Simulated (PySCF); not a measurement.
C6H4Cl, charge +1, singlet, geometry from GFN2-xTB (a state made from the parent by changing its charge). Base run: HF/6-31G in PySCF.

Input for PySCF:
```python
from pyscf import gto, scf, solvent

mol = gto.M(
    atom='''
Cl   -1.21703491    1.77527649    0.11066701
C    -0.25082430    0.36587487    0.02280787
C    -0.86068083   -0.88827118   -0.03036189
C    -0.09295617   -2.06992785   -0.10330304
C     1.18226974   -1.72456489   -0.10750575
C     1.96526375   -0.66118825   -0.06694900
C     1.13988105    0.48100463    0.00497374
H    -1.93676526   -0.99807002   -0.01761204
H    -0.54282170   -3.04781387   -0.14519728
H     3.04036043   -0.59532057   -0.08190807
H     1.63110052    1.44394008    0.04540664
''',
    basis='6-31g',
    charge=1,
    verbose=4,
)

mf = scf.RHF(mol)
mf.kernel()
```

Each row names what was changed in the base input (with any setting that the change needs).

| change | ΔE vs base (kcal/mol) | HOMO-LUMO gap (eV) |
|---|---|---|
| base | 0.000 | 9.46 |
| model = ddCOSMO; solvent = toluene | [?] | 9.81 |
| model = IEF-PCM; solvent = toluene; lebedev_order = 41 | -34.47 | 9.81 |
| model = IEF-PCM; solvent = dichloromethane | -53.78 | 10.08 |
| model = IEF-PCM; solvent = toluene; vdw_scale = 1.0 | -42.53 | 9.94 |
| model = IEF-PCM; solvent = toluene; r_probe = 0.5 | [?] | [?] |
| model = IEF-PCM; solvent = dimethylsulfoxide | -59.60 | 10.17 |
| model = IEF-PCM; solvent = methanol | [?] | [?] |
| model = SS(V)PE; solvent = toluene | -33.10 | 9.80 |
| model = IEF-PCM; solvent = toluene | -34.48 | 9.81 |
| model = COSMO; solvent = toluene | -28.73 | 9.78 |
| model = IEF-PCM; solvent = toluene; lebedev_order = 11 | -34.44 | 9.80 |

Problem. Complete the blanks.

Solution. 
- model = ddCOSMO; solvent = toluene, ΔE vs base (kcal/mol): -32.70
- model = IEF-PCM; solvent = toluene; r_probe = 0.5, ΔE vs base (kcal/mol): -27.83
- model = IEF-PCM; solvent = toluene; r_probe = 0.5, HOMO-LUMO gap (eV): 9.68
- model = IEF-PCM; solvent = methanol, ΔE vs base (kcal/mol): -59.00
- model = IEF-PCM; solvent = methanol, HOMO-LUMO gap (eV): 10.16

The base is the gas phase, so ΔE is the electrostatic part of solvation at a fixed geometry, without cavity and dispersion terms.
